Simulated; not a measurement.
`C[SiH](O)O[SiH3]` → `[CH3]`• + `O[SiH]O[SiH3]`•  (homolysis of the C–Si bond)

Computed with an electronic-structure code on PBE0-D4/def2-TZVP structures; ΔE is electronic, products minus reactants. CBS: MP2 limit from def2 TZ/QZ plus the TZ coupled-cluster correction, frozen cores. This one scheme is used for every species. Functionals use def2-TZVPP. No spin–orbit coupling; open shells (•) take unrestricted orbitals. One conformer a species, not always the lowest.

`C[SiH](O)O[SiH3]`:

Z-matrix (Å, degrees):
```
C
Si 1 1.853
H 1 1.093 2 110.5
H 1 1.094 2 111.1 3 -119.4
H 1 1.092 2 110.9 3 120.1
O 2 1.643 1 112.4 3 -177.9
O 2 1.637 1 107.1 3 59.7
H 2 1.481 1 112.9 3 -60.6
H 6 0.958 2 118.3 1 -50.8
Si 7 1.635 2 143.4 1 -176.3
H 10 1.487 7 110.7 2 35.1
H 10 1.486 7 110.1 2 -85.6
H 10 1.484 7 108.3 2 155.1
```

`[CH3]`•:

Cartesian coordinates in Å:
```
C 0.000 0.000 0.000
H 0.331 -0.997 0.251
H 0.628 0.850 0.222
H -0.960 0.147 -0.474
```

`O[SiH]O[SiH3]`•:

Cartesian coordinates in Å:
```
O -1.295 0.899 2.122
Si -0.458 1.249 0.753
O -0.127 -0.120 -0.079
Si 0.827 -0.923 -1.140
H -0.892 0.310 2.762
H -1.391 2.101 -0.042
H 0.356 -0.677 -2.527
H 2.235 -0.467 -1.012
H 0.745 -2.372 -0.837
```

```json
{"level": "PBE0-D4", "ΔE (kJ/mol)": "401.6"}
{"level": "MP2/CBS(def2)", "ΔE (kJ/mol)": "428.7"}
```

**Question.** What does CCSD(T)/CBS give? (Estimate.)

**Answer.** The program gave: +418.2 kJ/mol. The listed levels differ from it by -16.6, 10.5 kJ/mol.

Largest T1 diagnostic among the species: 0.014.

From BLYP to BHLYP (50 % exact exchange), in def2-TZVPP and without D4, ΔE moves by +17.6 kJ/mol. At CCSD(T), def2-SVP lies −19.1 kJ/mol from the extrapolated value and def2-TZVPP −8.8 kJ/mol: correlation converges slowly with the basis, and small sets miss more of it in the bonded molecule than in its fragments.

CCSD(T)/CBS has its own doubt, a few kJ/mol and more with outer-core shells, so smaller differences from it don't rank the levels.

Wall times of runs on species here (4 to 13 atoms): PBE0-D4/def2-TZVPP single point (3 runs), 0.35 to 6.5 s each on 2 to 4 threads; CCSD(T)/def2-TZVPP single point (3 runs), 1.1 s to 4.8 min each on 2 to 4 threads, plus one NVIDIA H100 GPU for one of the runs; PBE0-D4/def2-TZVP relaxation (3 runs), 1.4 to 96 s each on 2 to 4 threads; PBE0-D4/def2-TZVP vibrational analysis (3 runs), 3.1 s to 3.4 min each on 2 to 4 threads. They ran on AMD EPYC 7R13 or Arm Neoverse V1 (where recorded). Some hosts and some GPUs were shared with other jobs. The program was a development build.
